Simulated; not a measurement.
All-electron atom: H I in 1s1. All-electron calculation, non-relativistic Kohn-Sham, LDA (Slater exchange, VWN5 correlation), spin-unpolarised, spherical densities, point nucleus; without spin polarisation the odd electron is poorly described. Program: a radial shooting solver on a logarithmic mesh with Libxc functionals.

Radial electron density D(r) = 4 pi r^2 rho(r):

```
   r/bohr * D(r) (the largest magnitude, 0.482, reaches the edge; | marks zero)
   0.1007 |  *
   0.1182 |   *
   0.1376 |     *
   0.1602 |      *
    0.188 |         *
   0.2189 |           *
   0.2569 |              *
   0.2991 |                  *
   0.3482 |                       *
   0.4086 |                            *
   0.4756 |                                 *
   0.5582 |                                       *
   0.6498 |                                            *
   0.7564 |                                                 *
   0.8877 |                                                     *
    1.033 |                                                      *
    1.213 |                                                     *
    1.412 |                                                  *
    1.644 |                                            *
    1.929 |                                    *
    2.245 |                           *
    2.635 |                   *
    3.068 |            *
    3.571 |      *
    4.191 |  *
    4.879 |*
    5.725 |*
    6.665 *
```

D(r) has 1 maximum, at r = 1.06 bohr.

Run time: the run behind this took 0.02 s of wall time on one thread (processor not recorded).
